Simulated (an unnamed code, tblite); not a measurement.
Cost and result up the ladder for Rh(C5H4Cl)(CO)2 (C7H4ClO2Rh) (15 atoms). Charge 0, multiplicity 1. Geometry: PBE-D4/def2-SVP.

```xyz
15

Rh   -0.624    0.574    0.126
C     0.463   -1.339    0.688
Cl    0.054   -2.387    2.003
C     1.450   -0.285    0.756
C     1.538    0.259   -0.553
C     0.655   -0.494   -1.430
C     0.020   -1.517   -0.673
H     1.996    0.025    1.653
H     2.184    1.090   -0.860
H     0.532   -0.324   -2.506
H    -0.679   -2.282   -1.026
C    -1.246    2.130   -0.666
O    -1.625    3.105   -1.174
C    -1.948    0.694    1.422
O    -2.770    0.751    2.241
```

The unnamed code on 4 threads of Arm Neoverse V1 on a shared host; xTB runs through tblite. Times are rough, summed over both states, and most runs start from the orbitals of an earlier one. PBE0-D4/def2-TZVP serves as the yardstick here, not as an exact answer. The other state is a doublet.

In the def2 sets Rh takes a core potential; there is no spin–orbit coupling. The xTB rows come from tblite.

Raw xTB energies of ions are shifted by several eV.

```tsv
level	functions	wall time
GFN1-xTB	62	–
GFN2-xTB	58	–
PBE-D4/def2-TZVP	380	23 s
r2SCAN-D4/def2-TZVP (with forces)	380	54 s
PBE0-D4/def2-TZVP	380	59 s
```

Task: Estimate what each level gives for the vertical IE (eV).

Result: 
```
                            level  vertical IE (eV)  difference from PBE0-D4/def2-TZVP (eV)
                         GFN1-xTB             14.06                                    6.16
                         GFN2-xTB             13.03                                    5.13
                 PBE-D4/def2-TZVP              7.85                                   -0.05
r2SCAN-D4/def2-TZVP (with forces)              7.87                                   -0.03
                PBE0-D4/def2-TZVP              7.90                                    0.00
```
